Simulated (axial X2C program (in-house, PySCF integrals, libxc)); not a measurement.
**Which molecule has these constants?**

Calculated with an in-house relativistic program for diatomic molecules, spin-free (one-electron X2C) or two-component (2c: spin–orbit coupling with atomic mean-field Coulomb and Gaunt terms, which also bring small scalar terms), in Dyall basis sets with cores contracted in-house; open shells are unrestricted.

A two-component CCSD(T) calculation in a Dyall 3-zeta basis gave Re = 3.801 Å, ωe = 116.6 cm⁻¹, De = 1.04 eV, Ω = 0.

Question: Which molecule is it?
A. NaBa⁺
B. NaSr⁺
C. NaRa⁺
D. NaCa⁺
E. NaMg⁺

Answer: B. The others have NaRa⁺ 3.990 Å and 103.5 cm⁻¹ (Ω = 0); NaBa⁺ 3.930 Å and 108.9 cm⁻¹ (Ω = 0); NaMg⁺ 3.234 Å and 151.5 cm⁻¹ (Ω = 0); NaCa⁺ 3.653 Å and 130.6 cm⁻¹ (Ω = 0).

Frozen shells (counts by l): NaSr⁺ Sr 4s3p1d, Na 2s1p, 2 electrons correlated; NaRa⁺ Ra 5s4p3d1f, Na 2s1p, 10 electrons correlated; NaBa⁺ Ba 4s3p2d, Na 2s1p, 10 electrons correlated; NaMg⁺ Mg 2s1p, Na 1s, 10 electrons correlated; NaCa⁺ Ca 3s2p, Na 2s1p, 2 electrons correlated. Coupled cluster in natural virtuals with an MP2 remainder. Where the outer core of a metal is frozen, bonds come out longer and ionisation energies lower.

Each entry is the lowest single determinant of a limited PBE0 search at one distance. De goes to single-determinant-based atoms at the same level (for ions the charge split of lowest energy) and is withheld (n/a) where an atom does not fit its ground term or J level. Main or longest-lived isotopes. One determinant is a doubtful description, or other states lie close, for NaRa⁺, NaBa⁺; these need not be ground states, and all values refer to the states named.

Run times: 5 timed runs behind this (inputs of 2 atoms) took 2.2 to 38 s of wall time each (median 19 s), on one thread of various Arm Neoverse and Intel Xeon processors. The hosts were shared with other jobs, which can slow a run.
